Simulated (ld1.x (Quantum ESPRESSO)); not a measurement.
Debugging a pseudopotential input (samarium, ld1.x (Quantum ESPRESSO) 7.5)

Command:

```bash
ld1.x < Sm.in > Sm.out
```

Input:

```
&input
   title='Sm', zed=62., rel=1, dft='PBESOL', iswitch=3, latt=1,
   config='[Xe] 4f6 5d0 6s0 6p0',
   nld=4, rlderiv=3.10, eminld=-6.0, emaxld=5.0, deld=0.02
 /
 &inputp
   pseudotype=3, lpaw=.true., tm=.true., lloc=-1, rcloc=1.35,
   nlcc=.false.,
   which_augfun='PSQ', rmatch_augfun_nc=.true.,
   file_pseudopw='Sm.UPF', file_wfcaegen='ae.wfc', file_wfcncgen='nc.wfc', file_beta='beta', file_chi='chi', file_wfcusgen='us.wfc'
 /
8
5S  1  0   2.00   0.00  1.80  2.00  0.0
6S  2  0   0.00   0.00  1.80  2.00  0.0
5P  2  1   6.00   0.00  2.10  2.35  0.0
6P  3  1   0.00   0.00  2.10  2.35  0.0
5D  3  2   0.00   0.00  2.20  2.85  0.0
5D  3  2   0.00  -0.40  2.20  2.85  0.0
4F  4  3   6.00   0.00  1.15  1.25  0.0
4F  4  3   0.00  -0.75  1.15  1.25  0.0
 &test
   configts(1)='4f6 5s2 5p6 5d0 6s0 6p0'
 /
```

Output:

```
Program LD1 v.7.5

 %%%%%%%%%%%%%%%%%%%%%%%%%%%%%%%%%%%%%%%%%%%%%%%%%%%%%%%%%%%%%%%%%%%%%%%%%%%%%%
     Error in routine ld1_readin (1):
     Latter correction not implemented in PAW
 %%%%%%%%%%%%%%%%%%%%%%%%%%%%%%%%%%%%%%%%%%%%%%%%%%%%%%%%%%%%%%%%%%%%%%%%%%%%%%

     stopping ...
```

This input was made by a single change from one that runs to its end. What was changed?

The change: Latter correction switched on. The program refuses the input: "ld1_readin: Latter correction not implemented in PAW".
